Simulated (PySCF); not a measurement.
PySCF input for 2,5-dihydro-1H-silol-1-amine (C₄H₉NSi), SMILES [SiH]1(CC=CC1)N, HF/def2-TZVP. The structure is a stationary point at PBE0-D3(BJ)/def2-SVP. The values are those of a single conformer.

```python
import numpy as np
from pyscf import gto, scf, dft, lo
from pyscf.data import radii
from pyscf.prop.polarizability import rks as pol

mol = gto.M(
    atom='''
    N     2.06501189   -0.53911147    0.52493260
    Si    0.78288946    0.01853688   -0.50116243
    C    -0.64717177   -1.22725680   -0.50097364
    C    -1.71597990   -0.50500319    0.27506245
    C    -1.53720306    0.79152875    0.57515398
    C    -0.27708112    1.47710146    0.11808627
    H     1.84471192   -0.84653893    1.46634593
    H     2.95976213   -0.06268535    0.50945356
    H     1.40984255    0.29307848   -1.83003063
    H    -0.36574518   -2.18969754   -0.04009419
    H    -0.98675921   -1.47159807   -1.52382671
    H    -2.62712317   -1.03225824    0.58024801
    H    -2.29837261    1.34744785    1.13494406
    H    -0.48856978    2.20421665   -0.68759559
    H     0.20133255    2.05407765    0.92832718
    ''',
    basis='def2-TZVP',
    charge=0,
    spin=0,
    max_memory=1600,
    verbose=4,
)
mf = scf.RHF(mol).density_fit(auxbasis='def2-universal-jkfit')
mf.conv_tol = 1e-10
mf.max_cycle = 100
mf.kernel()
mf.analyze()

# [left out here: the lines that compute and print the populations, bond orders and multipoles]
```

Output:

```
PySCF version 2.14.0

[INPUT] verbose = 4
[INPUT] num. atoms = 15
[INPUT] num. electrons = 54
[INPUT] charge = 0
[INPUT] spin (= nelec alpha-beta = 2S) = 0
[INPUT] symmetry False subgroup None
[INPUT] Mole.unit = angstrom
[INPUT] Symbol           X                Y                Z      unit          X                Y                Z       unit  Magmom
[INPUT]  1 N      2.065011890000  -0.539111470000   0.524932600000 AA    3.902306916070  -1.018773028912   0.991978847856 Bohr   0.0
[INPUT]  2 Si     0.782889460000   0.018536880000  -0.501162430000 AA    1.479446665209   0.035029626404  -0.947059736622 Bohr   0.0
[INPUT]  3 C     -0.647171770000  -1.227256800000  -0.500973640000 AA   -1.222977400850  -2.319179236510  -0.946702975226 Bohr   0.0
[INPUT]  4 C     -1.715979900000  -0.505003190000   0.275062450000 AA   -3.242732046259  -0.954317721132   0.519792697652 Bohr   0.0
[INPUT]  5 C     -1.537203060000   0.791528750000   0.575153980000 AA   -2.904892781243   1.495772557219   1.086883501654 Bohr   0.0
[INPUT]  6 C     -0.277081120000   1.477101460000   0.118086270000 AA   -0.523607431088   2.791317217595   0.223150709371 Bohr   0.0
[INPUT]  7 H      1.844711920000  -0.846538930000   1.466345930000 AA    3.486000307521  -1.599726731482   2.770992211571 Bohr   0.0
[INPUT]  8 H      2.959762130000  -0.062685350000   0.509453560000 AA    5.593139819559  -0.118458143523   0.962727701585 Bohr   0.0
[INPUT]  9 H      1.409842550000   0.293078480000  -1.830030630000 AA    2.664216298258   0.553838060204  -3.458256690265 Bohr   0.0
[INPUT] 10 H     -0.365745180000  -2.189697540000  -0.040094190000 AA   -0.691158221580  -4.137928646234  -0.075767038286 Bohr   0.0
[INPUT] 11 H     -0.986759210000  -1.471598070000  -1.523826710000 AA   -1.864704657792  -2.780917317739  -2.879615143197 Bohr   0.0
[INPUT] 12 H     -2.627123170000  -1.032258240000   0.580248010000 AA   -4.964543286799  -1.950685363426   1.096509823224 Bohr   0.0
[INPUT] 13 H     -2.298372610000   1.347447850000   1.134944060000 AA   -4.343294765102   2.546307403634   2.144733440102 Bohr   0.0
[INPUT] 14 H     -0.488569780000   2.204216650000  -0.687595590000 AA   -0.923263076939   4.165365787706  -1.299367349559 Bohr   0.0
[INPUT] 15 H      0.201332550000   2.054077650000   0.928327180000 AA    0.380463379460   3.881644197090   1.754284124190 Bohr   0.0

nuclear repulsion = 293.891821021434
number of shells = 104
number of NR pGTOs = 365
number of NR cGTOs = 246
basis = def2-TZVP
ecp = {}


[settings echo left out]
init E= -501.208113406639
  HOMO = -0.237225573235158  LUMO = 0.060562527401017  gap/eV = 8.10323
cycle= 1 E= -500.134172421973  delta_E= 1.07  |g|= 0.426  |ddm|= 2.79
  HOMO = -0.352087355179908  LUMO = 0.125758700638485  gap/eV = 13.00285
cycle= 2 E= -500.197883683556  delta_E= -0.0637  |g|= 0.134  |ddm|= 0.494
  HOMO = -0.338333553564475  LUMO = 0.125700314882305  gap/eV = 12.62700
cycle= 3 E= -500.20365247992  delta_E= -0.00577  |g|= 0.0655  |ddm|= 0.178
  HOMO = -0.341340170530778  LUMO = 0.129217578861225  gap/eV = 12.80453
cycle= 4 E= -500.204769544858  delta_E= -0.00112  |g|= 0.0085  |ddm|= 0.0711
  HOMO = -0.341413273720534  LUMO = 0.128772669960052  gap/eV = 12.79441
cycle= 5 E= -500.204802710577  delta_E= -3.32e-05  |g|= 0.00203  |ddm|= 0.016
  HOMO = -0.341317113518457  LUMO = 0.128743613542819  gap/eV = 12.79100
cycle= 6 E= -500.204805790589  delta_E= -3.08e-06  |g|= 0.000555  |ddm|= 0.00575
  HOMO = -0.341300154376981  LUMO = 0.128749166053264  gap/eV = 12.79069
cycle= 7 E= -500.204806011463  delta_E= -2.21e-07  |g|= 0.000197  |ddm|= 0.00146
  HOMO = -0.341282427453734  LUMO = 0.128739255627908  gap/eV = 12.78994
cycle= 8 E= -500.204806029366  delta_E= -1.79e-08  |g|= 5.68e-05  |ddm|= 0.000363
  HOMO = -0.341277749064517  LUMO = 0.128738238584022  gap/eV = 12.78979
cycle= 9 E= -500.204806030963  delta_E= -1.6e-09  |g|= 1.78e-05  |ddm|= 0.000116
  HOMO = -0.341277648479036  LUMO = 0.128738280869795  gap/eV = 12.78978
cycle= 10 E= -500.204806031139  delta_E= -1.76e-10  |g|= 6.46e-06  |ddm|= 3.66e-05
  HOMO = -0.341277199615952  LUMO = 0.128738017329952  gap/eV = 12.78977
cycle= 11 E= -500.204806031168  delta_E= -2.9e-11  |g|= 1.66e-06  |ddm|= 1.85e-05
  HOMO = -0.341277225282759  LUMO = 0.12873803606376  gap/eV = 12.78977
Extra cycle  E= -500.204806031169  delta_E= -1.59e-12  |g|= 8.24e-07  |ddm|= 3.08e-06
converged SCF energy = -500.204806031169
**** SCF Summaries ****
Total Energy =                        -500.204806031169369
Nuclear Repulsion Energy =             293.891821021433884
One-electron Energy =                -1270.376076800369674
Two-electron Energy =                  476.279449747766478
Two-electron Coulomb Energy =          527.329224585858697
DFT Exchange-Correlation Energy =      -51.049774838092219
HOMO-LUMO gap [eV] =                    12.789766711791327
**** MO energy ****
MO #1   energy= -68.7625457486682  occ= 2
MO #2   energy= -15.5307143260176  occ= 2
MO #3   energy= -11.2258728321207  occ= 2
[...]
pop of  2 C 4f+1          0.00044
pop of  2 C 4f+2          0.00010
pop of  2 C 4f+3          0.00020
pop of  3 C 1s            1.99999
pop of  3 C 2s            0.99405
pop of  3 C 3s            0.00305
pop of  3 C 4s            0.00037
pop of  3 C 5s            0.00012
pop of  3 C 2px           1.03901
pop of  3 C 2py           1.04694
pop of  3 C 2pz           0.99941
pop of  3 C 3px           0.00401
pop of  3 C 3py           0.00457
pop of  3 C 3pz           0.00761
pop of  3 C 4px           0.00053
pop of  3 C 4py           0.00056
pop of  3 C 4pz           0.00032
pop of  3 C 3dxy          0.00191
pop of  3 C 3dyz          0.00233
pop of  3 C 3dz^2         0.00167
pop of  3 C 3dxz          0.00177
pop of  3 C 3dx2-y2       0.00241
pop of  3 C 4dxy          0.00048
pop of  3 C 4dyz          0.00024
pop of  3 C 4dz^2         0.00010
pop of  3 C 4dxz          0.00012
pop of  3 C 4dx2-y2       0.00029
pop of  3 C 4f-3          0.00073
pop of  3 C 4f-2          0.00038
pop of  3 C 4f-1          0.00020
pop of  3 C 4f+0          0.00028
pop of  3 C 4f+1          0.00021
pop of  3 C 4f+2          0.00022
pop of  3 C 4f+3          0.00009
pop of  4 C 1s            1.99999
pop of  4 C 2s            0.99439
pop of  4 C 3s            0.00305
pop of  4 C 4s            0.00037
pop of  4 C 5s            0.00012
pop of  4 C 2px           1.02119
pop of  4 C 2py           1.04882
pop of  4 C 2pz           1.01314
pop of  4 C 3px           0.00436
pop of  4 C 3py           0.00451
pop of  4 C 3pz           0.00726
pop of  4 C 4px           0.00037
pop of  4 C 4py           0.00063
pop of  4 C 4pz           0.00042
pop of  4 C 3dxy          0.00148
pop of  4 C 3dyz          0.00299
pop of  4 C 3dz^2         0.00125
pop of  4 C 3dxz          0.00172
pop of  4 C 3dx2-y2       0.00267
pop of  4 C 4dxy          0.00058
pop of  4 C 4dyz          0.00014
pop of  4 C 4dz^2         0.00013
pop of  4 C 4dxz          0.00015
pop of  4 C 4dx2-y2       0.00022
pop of  4 C 4f-3          0.00060
pop of  4 C 4f-2          0.00047
pop of  4 C 4f-1          0.00020
pop of  4 C 4f+0          0.00034
pop of  4 C 4f+1          0.00019
pop of  4 C 4f+2          0.00013
pop of  4 C 4f+3          0.00018
pop of  5 C 1s            1.99999
pop of  5 C 2s            1.06043
pop of  5 C 3s            0.00187
pop of  5 C 4s            0.00379
pop of  5 C 5s            0.00031
pop of  5 C 2px           1.10547
pop of  5 C 2py           1.16111
pop of  5 C 2pz           1.11048
pop of  5 C 3px           0.00194
pop of  5 C 3py           0.00245
pop of  5 C 3pz           0.00212
pop of  5 C 4px           0.00139
pop of  5 C 4py           0.00150
pop of  5 C 4pz           0.00063
pop of  5 C 3dxy          0.00262
pop of  5 C 3dyz          0.00211
pop of  5 C 3dz^2         0.00139
pop of  5 C 3dxz          0.00166
pop of  5 C 3dx2-y2       0.00054
pop of  5 C 4dxy          0.00033
pop of  5 C 4dyz          0.00059
pop of  5 C 4dz^2         0.00019
pop of  5 C 4dxz          0.00034
pop of  5 C 4dx2-y2       0.00036
pop of  5 C 4f-3          0.00021
pop of  5 C 4f-2          0.00096
pop of  5 C 4f-1          0.00063
pop of  5 C 4f+0          0.00005
pop of  5 C 4f+1          0.00012
pop of  5 C 4f+2          0.00024
pop of  5 C 4f+3          0.00020
pop of  6 H 1s            0.76280
pop of  6 H 2s            0.00538
pop of  6 H 3s            0.00321
pop of  6 H 2px           0.00025
pop of  6 H 2py           0.00147
pop of  6 H 2pz           0.00109
pop of  7 H 1s            0.76011
pop of  7 H 2s            0.00549
pop of  7 H 3s            0.00322
pop of  7 H 2px           0.00112
pop of  7 H 2py           0.00142
pop of  7 H 2pz           0.00030
pop of  8 H 1s            1.15602
pop of  8 H 2s            0.00254
pop of  8 H 3s            0.00098
pop of  8 H 2px           0.00104
pop of  8 H 2py           0.00024
pop of  8 H 2pz           0.00391
pop of  9 H 1s            0.89337
pop of  9 H 2s            0.00396
pop of  9 H 3s            0.00178
pop of  9 H 2px           0.00015
pop of  9 H 2py           0.00093
pop of  9 H 2pz           0.00015
pop of  10 H 1s           0.88974
pop of  10 H 2s           0.00387
pop of  10 H 3s           0.00178
pop of  10 H 2px          0.00019
pop of  10 H 2py          0.00012
pop of  10 H 2pz          0.00094
pop of  11 H 1s           0.89292
pop of  11 H 2s           0.00541
pop of  11 H 3s           0.00203
pop of  11 H 2px          0.00092
pop of  11 H 2py          0.00039
pop of  11 H 2pz          0.00022
pop of  12 H 1s           0.89344
pop of  12 H 2s           0.00541
pop of  12 H 3s           0.00203
pop of  12 H 2px          0.00069
pop of  12 H 2py          0.00042
pop of  12 H 2pz          0.00043
pop of  13 H 1s           0.89247
pop of  13 H 2s           0.00376
pop of  13 H 3s           0.00176
pop of  13 H 2px          0.00011
pop of  13 H 2py          0.00057
pop of  13 H 2pz          0.00059
pop of  14 H 1s           0.89794
pop of  14 H 2s           0.00378
pop of  14 H 3s           0.00173
pop of  14 H 2px          0.00028
pop of  14 H 2py          0.00039
pop of  14 H 2pz          0.00056
 [note: PySCF takes these on meta-Lowdin orbitals]
 ** Mulliken atomic charges  **
charge of    0N =     -0.77550
charge of    1Si =      1.03755
charge of    2C =     -0.45418
charge of    3C =     -0.11397
charge of    4C =     -0.11204
charge of    5C =     -0.46603
charge of    6H =      0.22580
charge of    7H =      0.22834
charge of    8H =     -0.16474
charge of    9H =      0.09967
charge of   10H =      0.10336
charge of   11H =      0.09811
charge of   12H =      0.09757
charge of   13H =      0.10074
charge of   14H =      0.09532
Dipole moment(X, Y, Z, Debye):  0.43194,  0.45724,  0.88821
Mulliken charges [-0.7454  0.687  -0.3421 -0.1701 -0.174  -0.3268  0.2461  0.2443 -0.0765
  0.1094  0.1117  0.1143  0.1141  0.1076  0.1004] spin [0. 0. 0. 0. 0. 0. 0. 0. 0. 0. 0. 0. 0. 0. 0.]
lowdin charges [-0.2867  0.3116 -0.3365 -0.1893 -0.1891 -0.3476  0.1539  0.1522 -0.0511
  0.1312  0.1339  0.1293  0.1291  0.1322  0.127 ] spin [0. 0. 0. 0. 0. 0. 0. 0. 0. 0. 0. 0. 0. 0. 0.]
meta_lowdin charges [-0.7755  1.0376 -0.4542 -0.114  -0.112  -0.466   0.2258  0.2283 -0.1647
  0.0997  0.1034  0.0981  0.0976  0.1007  0.0953] spin [0. 0. 0. 0. 0. 0. 0. 0. 0. 0. 0. 0. 0. 0. 0.]
IAO charges [-0.8976  1.2267 -0.56   -0.1417 -0.1396 -0.5741  0.2587  0.2615 -0.1981
  0.1277  0.1311  0.1275  0.1268  0.1281  0.1232] spin [0. 0. 0. 0. 0. 0. 0. 0. 0. 0. 0. 0. 0. 0. 0.]
bond order N1-Si2: Mayer 1.070, Wiberg (Lowdin) 1.463
bond order Si2-C3: Mayer 0.956, Wiberg (Lowdin) 1.018
bond order Si2-C4: Mayer 0.023, Wiberg (Lowdin) 0.187
bond order C3-C4: Mayer 0.940, Wiberg (Lowdin) 1.240
bond order Si2-C5: Mayer 0.020, Wiberg (Lowdin) 0.185
bond order C3-C5: Mayer -0.008, Wiberg (Lowdin) 0.220
bond order C4-C5: Mayer 1.974, Wiberg (Lowdin) 2.018
bond order Si2-C6: Mayer 0.921, Wiberg (Lowdin) 1.016
bond order C4-C6: Mayer -0.008, Wiberg (Lowdin) 0.220
bond order C5-C6: Mayer 0.944, Wiberg (Lowdin) 1.241
bond order N1-H7: Mayer 0.918, Wiberg (Lowdin) 0.962
bond order N1-H8: Mayer 0.922, Wiberg (Lowdin) 0.964
bond order Si2-H9: Mayer 0.988, Wiberg (Lowdin) 0.906
bond order C3-H10: Mayer 0.970, Wiberg (Lowdin) 0.859
bond order C3-H11: Mayer 0.958, Wiberg (Lowdin) 0.855
bond order C4-H12: Mayer 0.972, Wiberg (Lowdin) 0.848
bond order C5-H12: Mayer -0.003, Wiberg (Lowdin) 0.108
bond order C4-H13: Mayer -0.001, Wiberg (Lowdin) 0.108
bond order C5-H13: Mayer 0.971, Wiberg (Lowdin) 0.848
bond order C6-H14: Mayer 0.956, Wiberg (Lowdin) 0.856
bond order C6-H15: Mayer 0.969, Wiberg (Lowdin) 0.864
dipole / D [0.4319 0.4572 0.8882] traceless quadrupole (Buckingham) / D A [[ 1.2816  3.6959  2.986 ]
 [ 3.6959 -1.1214 -0.4477]
 [ 2.986  -0.4477 -0.1602]]
ESP charges [-1.1419  0.6887 -0.0428 -0.2673 -0.153  -0.24    0.4184  0.4167 -0.1532
  0.0565  0.023   0.1306  0.12    0.0701  0.0741]
Isotropic polarizability 72.1922709438
Polarizability anisotropy 14.9339558138
 [note: PySCF takes this from the diagonal elements only (xx 74.94, yy 79.11, zz 62.53 bohr^3), so it depends on the axes; the rotation-invariant anisotropy also includes the off-diagonal ones (xy 1.64, xz -3.77, yz 3.96 bohr^3) and is larger]
```

Self-consistency was reached.

Cost: very roughly 50 core-seconds.
